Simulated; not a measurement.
Reactions of CH$_{4}$FGaTe (`[CH3][Ga]([F])[TeH]`).

Computed with an electronic-structure code on PBE0-D4/def2-TZVP structures; ΔE is electronic, products minus reactants. CBS: MP2 limit from def2 TZ/QZ plus the TZ coupled-cluster correction, frozen cores. This one scheme is used for every species, atoms too. For atomizations the MP2-based limit and the directly extrapolated one differ by several kJ/mol either way, and by 10 to 25 for some Ge, Se and Sn compounds, so smaller differences from it don't rank the levels. No spin–orbit coupling; open shells (•) take unrestricted orbitals. Spin–orbit coupling would lower the free atoms: a little for C, F; clearly for Ga; strongly for Te. def2 core potentials past Kr. Bonds to Br, Ga, Se, Te are less sure, by a few kJ/mol each and by 10 to 20 or more in all where they break to atoms, as the def2 sets lack core-valence functions. Scalar relativity is left out up to krypton. One conformer a species, not always the lowest.

Question: Order these by ΔE at CCSD(T)/CBS, lowest first. (An estimate is asked.)
A. `[CH3][Ga]([F])[TeH]` + H₂Se → `[CH3][Ga]([F])[SeH]` + H₂Te
B. `[CH3][Ga]([F])[TeH]` + `C[SiH]1[O][AlH]1` → `C[SiH]1[O][Al]1[TeH]` + `[CH3][GaH][F]`
C. `[CH3][Ga]([F])[TeH]` + CH₃OH → `C[O][Ga]([CH3])[F]` + H₂Te
D. `[CH3][Ga]([F])[TeH]` + `CCO` → `CC[O][Ga]([CH3])[F]` + H₂Te
E. `[CH3][Ga]([F])[TeH]` + H₂ → `[CH3][GaH][F]` + H₂Te
F. `[CH3][Ga]([F])[TeH]` → C• + F• + Ga• + 4 H• + Te•
G. `[CH3][Ga]([F])[TeH]` + H–F → `[CH3][Ga]([F])[F]` + H₂Te
H. `[CH3][Ga]([F])[TeH]` + HBr → `[CH3][Ga]([F])[Br]` + H₂Te

Answer: H (-14.5 kJ/mol), B (-5.1 kJ/mol), A (+8.2 kJ/mol), G (+31.0 kJ/mol), D (+50.8 kJ/mol), C (+62.0 kJ/mol), E (+102.5 kJ/mol), F (+2582.5 kJ/mol).

Largest T1 diagnostic: 0.015, for `C[SiH]1[O][AlH]1`.

Wall-clock times of runs on species here (2 to 14 atoms): PBE0-D4/def2-TZVP relaxation (16 runs), 0.15 to 75 s each on 2 to 4 threads, plus one NVIDIA H100 GPU for 3 of the runs; PBE0-D4/def2-TZVP vibrational analysis (14 runs), 0.15 s to 2.3 min each on 2 to 4 threads, plus one NVIDIA H100 GPU for 2 of the runs. They ran on various AMD EPYC, Arm Neoverse and Intel Xeon processors (where recorded). Some hosts and some GPUs were shared, and the program was a development build.
